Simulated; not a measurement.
A set of 12 reactions (ligand exchange), with CCSD(T)/CBS values in kJ/mol:

```csv
reaction,ΔE
`[SiH3][SiH2][SiH2][SiH2][GeH2][SiH3]` + `BS` → `BS[SiH2][SiH2][SiH3]` + `[SiH3][GeH2][SiH3]`,-32.7
`[GaH2][C]1=NC1` + `CNC` → `C[N](C)[GaH2]` + `C1=NC1`,-40.7
`CC(O)(F)BCl` + `O[SiH3]` → `[SiH3]OBCl` + `CC(O)F`,-163.8
`[OH][GeH]([F])[GeH3]` + `O[SiH2]O` → `O[SiH2][O][GeH3]` + `[OH][GeH2][F]`,-6.7
`CC1([SiH3])BC1` + `[AlH2][SeH]` → `[AlH2][Se][SiH3]` + `CC1BC1`,-50.3
`BOC[SiH](F)F` + `CN[SiH2]F` → `BN(C)[SiH2]F` + `OC[SiH](F)F`,12.8
`B[Si](C)(C)C` + `Cl[Si](Cl)(Cl)[SeH]` → `C[Si](C)(C)[Se][Si](Cl)(Cl)Cl` + BH₃,-119.1
`C[N](C)[GaH2]` + `BO` → `B[O][GaH2]` + `CNC`,1.0
`C#C[SeH]` + PH₃ → `P[SeH]` + `C#C`,-59.3
`[AlH2][BH]O[SiH3]` + H–F → `FBO[SiH3]` + `[AlH3]`,-191.8
`CCOB(O)O` + `CC[SeH]` → `CC[Se]B(O)O` + `CCO`,69.3
`[SiH3][O][Hf]([Cl])([Cl])[Cl]` + `CCNC` → `CC[N](C)[Hf]([Cl])([Cl])[Cl]` + `O[SiH3]`,79.7
```

Gas-phase electronic energies from the program, PBE0-D4/def2-TZVP geometries. CBS: MP2 limit from def2 TZ/QZ plus the TZ coupled-cluster correction, frozen cores. This one scheme is used for every species. Functionals use def2-TZVPP. B3LYP here is the variant with VWN-RPA as its local correlation; programs differ in this. def2 core potentials past Kr. For Ga, Ge, Hf, Se outer-core shells are correlated without core-valence functions, which leaves a few kJ/mol of doubt a bond. Scalar relativity is left out up to krypton. One conformer a species, not always the lowest.

Problem. Give the mean, mean absolute and largest difference (level minus CCSD(T)/CBS, kJ/mol) for: PBE-D4, r2SCAN-D4, PBE0-D4, B3LYP-D4, ωB97X-V, B2PLYP, r2SCAN, PBE0, HF/def2-TZVPP, MP2/def2-TZVPP, CCSD/def2-TZVPP, HF/def2-QZVPP, SCS-MP2/def2-QZVPP, HF/CBS(def2). (Estimate.)

Solution. Computed: 
```json
{"level": "PBE-D4", "mean": "4.2", "mean absolute": "6.3", "largest": "15.6"}
{"level": "r2SCAN-D4", "mean": "0.4", "mean absolute": "3.6", "largest": "-11.6"}
{"level": "PBE0-D4", "mean": "2.5", "mean absolute": "4.2", "largest": "10.0"}
{"level": "B3LYP-D4", "mean": "0.7", "mean absolute": "4.0", "largest": "-8.8"}
{"level": "ωB97X-V", "mean": "0.9", "mean absolute": "4.6", "largest": "-10.4"}
{"level": "B2PLYP", "mean": "0.1", "mean absolute": "6.6", "largest": "-13.5"}
{"level": "r2SCAN", "mean": "0.7", "mean absolute": "4.5", "largest": "-12.4"}
{"level": "PBE0", "mean": "3.6", "mean absolute": "5.7", "largest": "20.4"}
{"level": "HF/def2-TZVPP", "mean": "-2.6", "mean absolute": "20.5", "largest": "35.3"}
{"level": "MP2/def2-TZVPP", "mean": "-3.3", "mean absolute": "5.2", "largest": "-13.2"}
{"level": "CCSD/def2-TZVPP", "mean": "1.0", "mean absolute": "4.9", "largest": "8.5"}
{"level": "HF/def2-QZVPP", "mean": "-2.7", "mean absolute": "21.3", "largest": "37.0"}
{"level": "SCS-MP2/def2-QZVPP", "mean": "-2.9", "mean absolute": "4.8", "largest": "-11.7"}
{"level": "HF/CBS(def2)", "mean": "-2.7", "mean absolute": "21.5", "largest": "37.3"}
```

The largest T1 diagnostic in the set is 0.016, for `B[O][GaH2]` (customary mark 0.02).

CCSD(T)/CBS is a level of theory with its own doubt, and the functionals carry their triple-zeta basis error, so these figures describe this set and don't rank the functionals.

Wall-clock times of runs on species here (2 to 20 atoms): PBE-D4/def2-TZVPP single point (45 runs), 0.2 to 81 s each on 2 to 4 threads, plus one NVIDIA H100 GPU for 6 of the runs; B3LYP-D4/def2-TZVPP single point (45 runs), 0.25 to 14 s each on 2 to 4 threads, plus one NVIDIA H100 GPU for 6 of the runs; wB97X-V/def2-TZVPP single point (45 runs), 0.4 to 18 s each on 2 to 4 threads, plus one NVIDIA H100 GPU for 6 of the runs; CCSD(T)/def2-QZVPP single point (9 runs), 0.75 to 37 s each on 2 threads, plus one NVIDIA H100 GPU for 2 of the runs; PBE0-D4/def2-TZVP relaxation (45 runs), 0.76 s to 1.9 min each on 2 to 4 threads, plus one NVIDIA H100 GPU for 6 of the runs; PBE0-D4/def2-TZVP vibrational analysis (36 runs), 1.2 s to 5.1 min each on 2 to 4 threads, plus one NVIDIA H100 GPU for 2 of the runs. They ran on various AMD EPYC, Arm Neoverse and Intel Xeon processors (where recorded). Some hosts and some GPUs were shared, so the times are rough. The program was a development build.
